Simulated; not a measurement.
**Nudged elastic band run: H$_{3}$Ru$_{12}$N**

Input:

```yaml
crystal:
  lattice:
    - [5.4, 0.0, 0.0]
    - [2.7, 4.676537, 0.0]
    - [0.0, 0.0, 17.2768]
  atoms:
    - { symbol: Ru, position: [0.0, 0.0, 0.0578811] }
    - { symbol: Ru, position: [0.5, 0.0, 0.0578811] }
    - { symbol: Ru, position: [0.0, 0.5, 0.0578811] }
    - { symbol: Ru, position: [0.5, 0.5, 0.0578811] }
    - { symbol: Ru, position: [-0.16654561, 0.33341388, 0.17498976] }
    - { symbol: Ru, position: [0.33324087, 0.33340018, 0.17498999] }
    - { symbol: Ru, position: [-0.16655104, 0.83318735, 0.17499013] }
    - { symbol: Ru, position: [0.33336194, 0.8333381, 0.173764] }
    - { symbol: Ru, position: [-0.00189111, 0.00101353, 0.2913651] }
    - { symbol: Ru, position: [0.50105548, 0.00090935, 0.29136598] }
    - { symbol: Ru, position: [0.00014009, 0.49999358, 0.29375609] }
    - { symbol: Ru, position: [0.50108206, 0.49807709, 0.29136418] }
    - { symbol: "N", position: [1.00091093, 0.50010521, 0.41741346] }
    - { symbol: H, position: [1.10249111, 0.60707274, 0.43614222] }
    - { symbol: H, position: [0.79276535, 0.60154778, 0.43645239] }
    - { symbol: H, position: [1.10804485, 0.29181212, 0.43633328] }
basis:
  ecutwfc: 420.0
kpoints:
  mp_grid: { grid: [4, 4, 1] }
hamiltonian:
  xc: lda
  pseudopotentials: { kind: paw, paw: { folder: soft_1 } }
scf:
  occupations: { method: gaussian, width: 0.15 }
  lower_state_search: "off"
neb:
  images: 5
  f_tol: 0.03
  initial_path: idpp
  max_iterations: 33
  constraints: [{ sites: [0, 1, 2, 3] }]
  final_atoms:
    - { symbol: Ru, position: [0.0, 0.0, 0.05788109] }
    - { symbol: Ru, position: [0.5, 0.0, 0.05788109] }
    - { symbol: Ru, position: [-1.0e-08, 0.50000002, 0.05788109] }
    - { symbol: Ru, position: [0.49999999, 0.50000002, 0.05788109] }
    - { symbol: Ru, position: [-0.16732623, 0.33466313, 0.17379707] }
    - { symbol: Ru, position: [0.332433, 0.33513076, 0.174735] }
    - { symbol: Ru, position: [-0.16663317, 0.8339722, 0.17443375] }
    - { symbol: Ru, position: [0.33265962, 0.83397904, 0.17443463] }
    - { symbol: Ru, position: [0.00240994, -0.00480222, 0.29183411] }
    - { symbol: Ru, position: [0.49607179, 0.00784729, 0.29091333] }
    - { symbol: Ru, position: [-0.01406486, 0.50110402, 0.29592522] }
    - { symbol: Ru, position: [0.51295969, 0.50111681, 0.29592019] }
    - { symbol: "N", position: [0.74403064, 0.51194012, 0.39025858] }
    - { symbol: H, position: [0.17155314, 0.65689236, 0.35057663] }
    - { symbol: H, position: [0.65383682, 0.69226271, 0.42415916] }
    - { symbol: H, position: [0.83218406, 0.33561529, 0.42556919] }
  order_check: true
```

Command:

```bash
$ dft run input.yaml --threads 4 --pin off --max-ram 10240MiB --backend cpu --events-out ev --progress --plain --runs-dir out
```

Output, in part (warnings, iteration lines):

```
NEB end point (image 0): max|allowed force component| = 2.943e-3 eV/Å (the criterion of neb.relax_end_points is 1.000e-2)
NEB end point (image 6): max|allowed force component| = 1.806e-2 eV/Å (the criterion of neb.relax_end_points is 1.000e-2)
NEB iter   1: max|band force component| = 3.257e0 eV/Å  barrier→ = 4.1914 eV  barrier← = 4.5688 eV  Δτ_max = 0.2000 Å  (85 SCF iters)
NEB iter   2: max|band force component| = 3.470e0 eV/Å  barrier→ = 3.6492 eV  barrier← = 4.0266 eV  Δτ_max = 0.1042 Å  (48 SCF iters)
NEB iter   3: max|band force component| = 3.703e0 eV/Å  barrier→ = 3.1003 eV  barrier← = 3.4778 eV  Δτ_max = 0.0506 Å  (42 SCF iters)
NEB iter   4: max|band force component| = 3.204e0 eV/Å  barrier→ = 2.6437 eV  barrier← = 3.0211 eV  Δτ_max = 0.1017 Å  (40 SCF iters)
NEB iter   5: max|band force component| = 4.094e0 eV/Å  barrier→ = 2.2428 eV  barrier← = 2.6203 eV  Δτ_max = 0.0505 Å  (39 SCF iters)
NEB iter   6: max|band force component| = 3.575e0 eV/Å  barrier→ = 2.1510 eV  barrier← = 2.5285 eV  Δτ_max = 0.1020 Å  (37 SCF iters)
NEB iter   7: max|band force component| = 1.708e0 eV/Å  barrier→ = 1.9659 eV  barrier← = 2.3434 eV  Δτ_max = 0.1009 Å  (37 SCF iters)
NEB iter   8: max|band force component| = 7.464e-1 eV/Å  barrier→ = 1.8555 eV  barrier← = 2.2330 eV  Δτ_max = 0.2000 Å  (39 SCF iters)
NEB iter   9: max|band force component| = 8.274e-1 eV/Å  barrier→ = 1.7398 eV  barrier← = 2.1173 eV  Δτ_max = 0.1035 Å  (40 SCF iters)
NEB iter  10: max|band force component| = 5.605e-1 eV/Å  barrier→ = 1.8910 eV  barrier← = 2.2685 eV  Δτ_max = 0.1012 Å  (38 SCF iters)
NEB iter  11: max|band force component| = 6.386e-1 eV/Å  barrier→ = 2.0256 eV  barrier← = 2.4031 eV  Δτ_max = 0.1022 Å  (38 SCF iters)
NEB iter  12: max|band force component| = 5.825e-1 eV/Å  barrier→ = 2.0963 eV  barrier← = 2.4738 eV  Δτ_max = 0.1019 Å  (37 SCF iters)
NEB iter  13: max|band force component| = 1.312e0 eV/Å  barrier→ = 1.8629 eV  barrier← = 2.2404 eV  Δτ_max = 0.0505 Å  (37 SCF iters)
NEB iter  14: max|band force component| = 1.842e0 eV/Å  barrier→ = 1.5906 eV  barrier← = 1.9680 eV  Δτ_max = 0.1022 Å  (35 SCF iters)
NEB iter  15: max|band force component| = 2.505e0 eV/Å  barrier→ = 1.1071 eV  barrier← = 1.4846 eV  Δτ_max = 0.0504 Å  (37 SCF iters)
NEB iter  16: max|band force component| = 2.516e0 eV/Å  barrier→ = 1.1055 eV  barrier← = 1.4830 eV  Δτ_max = 0.0505 Å  (35 SCF iters)
NEB iter  17: max|band force component| = 2.053e0 eV/Å  barrier→ = 1.0976 eV  barrier← = 1.4751 eV  Δτ_max = 0.1025 Å  (36 SCF iters)
NEB iter  18: max|band force component| = 1.266e0 eV/Å  barrier→ = 1.0718 eV  barrier← = 1.4493 eV  Δτ_max = 0.2000 Å  (38 SCF iters)
NEB iter  19: max|band force component| = 4.070e-1 eV/Å  barrier→ = 1.0289 eV  barrier← = 1.4064 eV  CI = image 2  Δτ_max = 0.1976 Å  (41 SCF iters)
NEB iter  20: max|band force component| = 2.059e-1 eV/Å  barrier→ = 1.0718 eV  barrier← = 1.4493 eV  CI = image 2  Δτ_max = 0.1971 Å  (38 SCF iters)
NEB iter  21: max|band force component| = 1.323e-1 eV/Å  barrier→ = 1.0900 eV  barrier← = 1.4674 eV  CI = image 2  Δτ_max = 0.1661 Å  (38 SCF iters)
NEB iter  22: max|band force component| = 3.400e-1 eV/Å  barrier→ = 1.1006 eV  barrier← = 1.4781 eV  CI = image 2  Δτ_max = 0.0835 Å  (38 SCF iters)
NEB iter  23: max|band force component| = 8.860e-2 eV/Å  barrier→ = 1.0978 eV  barrier← = 1.4753 eV  CI = image 2  Δτ_max = 0.1671 Å  (36 SCF iters)
NEB iter  24: max|band force component| = 1.129e-1 eV/Å  barrier→ = 1.0972 eV  barrier← = 1.4747 eV  CI = image 2  Δτ_max = 0.0834 Å  (36 SCF iters)
NEB iter  25: max|band force component| = 5.234e-2 eV/Å  barrier→ = 1.0967 eV  barrier← = 1.4742 eV  CI = image 2  Δτ_max = 0.1673 Å  (32 SCF iters)
NEB iter  26: max|band force component| = 5.865e-2 eV/Å  barrier→ = 1.0960 eV  barrier← = 1.4735 eV  CI = image 2  Δτ_max = 0.0836 Å  (37 SCF iters)
NEB iter  27: max|band force component| = 4.891e-2 eV/Å  barrier→ = 1.0946 eV  barrier← = 1.4720 eV  CI = image 2  Δτ_max = 0.0836 Å  (34 SCF iters)
NEB iter  28: max|band force component| = 5.792e-2 eV/Å  barrier→ = 1.0921 eV  barrier← = 1.4696 eV  CI = image 2  Δτ_max = 0.0835 Å  (35 SCF iters)
NEB iter  29: max|band force component| = 6.824e-2 eV/Å  barrier→ = 1.0887 eV  barrier← = 1.4662 eV  CI = image 2  Δτ_max = 0.0835 Å  (35 SCF iters)
NEB iter  30: max|band force component| = 7.738e-2 eV/Å  barrier→ = 1.0847 eV  barrier← = 1.4621 eV  CI = image 2  Δτ_max = 0.0834 Å  (35 SCF iters)
NEB iter  31: max|band force component| = 8.591e-2 eV/Å  barrier→ = 1.0801 eV  barrier← = 1.4575 eV  CI = image 2  Δτ_max = 0.1672 Å  (35 SCF iters)
NEB iter  32: max|band force component| = 1.248e-1 eV/Å  barrier→ = 1.0705 eV  barrier← = 1.4480 eV  CI = image 2  Δτ_max = 0.2000 Å  (38 SCF iters)
NEB iter  33: max|band force component| = 1.692e-1 eV/Å  barrier→ = 1.0609 eV  barrier← = 1.4383 eV  CI = image 2  Δτ_max = 0.2000 Å  (38 SCF iters)
Error: NEB band did not converge after 33 iterations: max|band force component| = 1.69e-1 eV/Å (threshold 3.0e-2); raise `neb.max_iterations` in a new run, which can start from the last band evaluated (`neb.initial_path`, with `crystal.atoms` and `neb.final_atoms` set to its first and last images), …
```

The run ended unconverged. The band didn't meet its force threshold, so its energies are provisional: the largest band force was still 0.17 eV/Å, and over the last iterations the top moved between 1.06 and 1.08 eV. Neighbouring images lie up to 2.4 Å apart, so the band is torn or far too coarse. Limits of this set-up: coarse k mesh, thin slab, slab without dipole correction, no dispersion correction for a molecule that may bind weakly, PAW files made for another functional, a typed lattice constant that wasn't relaxed here.

Final band (atoms are numbered from 1 in the order of the input):

```tsv
image	path coordinate (Å)	energy (eV)	N13–H14 (Å)	Ru9–H14 (Å)	Ru11–H14 (Å)
0	0.00	0.00	1.03	3.15	2.65
1	2.21	0.25	1.03	3.98	2.89
2	4.43	1.06	1.02	4.56	4.18
3	6.83	0.24	1.04	3.59	2.79
4	9.22	0.39	1.04	2.92	2.60
5	11.63	0.19	2.37	2.23	3.02
6	14.04	-0.38	2.87	1.88	1.86
```

Run time: 53 min on 4 threads of Arm Neoverse V1, on a shared host, peak memory 2.7 GiB.
